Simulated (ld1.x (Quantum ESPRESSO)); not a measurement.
Logarithmic derivatives: thulium, PAW

thulium (Tm), PAW, made with ld1.x (Quantum ESPRESSO) 7.5 (revPBE, scalar-relativistic). Core [Kr] 4d10, reference 4f13 5s2 5p6 5d0 6s1 6p1. Waves: 5s (bound): rcut 1.70, rcutus 2.05 bohr; 6s (bound): rcut 1.70, rcutus 2.05 bohr; 5p (bound): rcut 1.95, rcutus 2.35 bohr; 6p (bound): rcut 1.95, rcutus 2.35 bohr; 5d (bound, empty): rcut 2.50, rcutus 3.30 bohr; 5d channel at 0.5 Ry: rcut 2.50, rcutus 3.30 bohr; 4f (bound): rcut 0.95, rcutus 1.25 bohr; 4f channel at 1.35 Ry: rcut 0.95, rcutus 1.25 bohr. Local part: all-electron potential smoothed inside 3.34 bohr (lloc = -2). Core correction: Bessel-smoothed model core, default radius (core density twice the valence density). Augmentation charge: BESSEL, radius 0.65 bohr.

The phase is arctan(r·u′/u) with u = r·R(r), unwrapped; energies in Ry, scanned from -6 to 5 Ry. A pole is an energy at which the radial function vanishes at the test radius. The pseudo phase is shifted by a multiple of π to meet the all-electron one at the reference energy, and phase errors are pseudo minus all-electron; the curves can meet again beyond the range given. Levels narrower than the energy grid can be missing from the lists of poles.

Question: For each channel, where are the poles, and over which energies does the pseudopotential scatter like the atom?

Answer:

```json
{"channel": "s", "radius (bohr)": "3.66", "reference energy (Ry)": "-0.34", "poles, all-electron": "-4.03, 0.63", "poles, pseudo": "-4.03, 0.64", "unbroken range about the reference energy with phases within 0.05 rad": "below 2.1", "phase error 1 Ry above the reference energy (rad)": "+0.002"}
{"channel": "p", "radius (bohr)": "3.66", "reference energy (Ry)": "-0.13", "poles, all-electron": "-2.08, 1.53", "poles, pseudo": "-2.08, 1.56", "unbroken range about the reference energy with phases within 0.05 rad": "below 2.9", "phase error 1 Ry above the reference energy (rad)": "+0.003"}
{"channel": "d", "radius (bohr)": "3.66", "reference energy (Ry)": "-0.13", "poles, all-electron": "0.20, 3.24", "poles, pseudo": "0.20, 3.33", "unbroken range about the reference energy with phases within 0.05 rad": "below 4.6", "phase error 1 Ry above the reference energy (rad)": "+0.000"}
{"channel": "f", "radius (bohr)": "3.66", "reference energy (Ry)": "-0.34", "poles, all-electron": "-0.32, 2.24", "poles, pseudo": "-0.32, 2.26", "unbroken range about the reference energy with phases within 0.05 rad": "below 3.2", "phase error 1 Ry above the reference energy (rad)": "+0.003"}
```

Phases in the s channel:

```json
{"E (Ry)": "-6.00", "all-electron": "1.453", "pseudo": "1.453"}
{"E (Ry)": "-5.48", "all-electron": "1.447", "pseudo": "1.447"}
{"E (Ry)": "-4.96", "all-electron": "1.440", "pseudo": "1.440"}
{"E (Ry)": "-4.44", "all-electron": "1.430", "pseudo": "1.430"}
{"E (Ry)": "-3.92", "all-electron": "-1.716", "pseudo": "-1.716"}
{"E (Ry)": "-3.40", "all-electron": "-1.733", "pseudo": "-1.733"}
{"E (Ry)": "-2.88", "all-electron": "-1.752", "pseudo": "-1.752"}
{"E (Ry)": "-2.36", "all-electron": "-1.778", "pseudo": "-1.778"}
{"E (Ry)": "-1.84", "all-electron": "-1.819", "pseudo": "-1.819"}
{"E (Ry)": "-1.32", "all-electron": "-1.898", "pseudo": "-1.898"}
{"E (Ry)": "-0.80", "all-electron": "-2.137", "pseudo": "-2.137"}
{"E (Ry)": "-0.28", "all-electron": "-3.776", "pseudo": "-3.776"}
{"E (Ry)": "0.24", "all-electron": "-4.580", "pseudo": "-4.579"}
{"E (Ry)": "0.76", "all-electron": "-4.742", "pseudo": "-4.740"}
{"E (Ry)": "1.28", "all-electron": "-4.843", "pseudo": "-4.837"}
{"E (Ry)": "1.80", "all-electron": "-4.975", "pseudo": "-4.958"}
{"E (Ry)": "2.32", "all-electron": "-5.380", "pseudo": "-5.280"}
{"E (Ry)": "2.84", "all-electron": "-7.113", "pseudo": "-6.881"}
{"E (Ry)": "3.36", "all-electron": "-7.609", "pseudo": "-7.563"}
{"E (Ry)": "3.88", "all-electron": "-7.736", "pseudo": "-7.715"}
{"E (Ry)": "4.40", "all-electron": "-7.798", "pseudo": "-7.785"}
{"E (Ry)": "4.92", "all-electron": "-7.839", "pseudo": "-7.828"}
```

The run behind this took 2.9 s of wall time on one thread (processor not recorded).
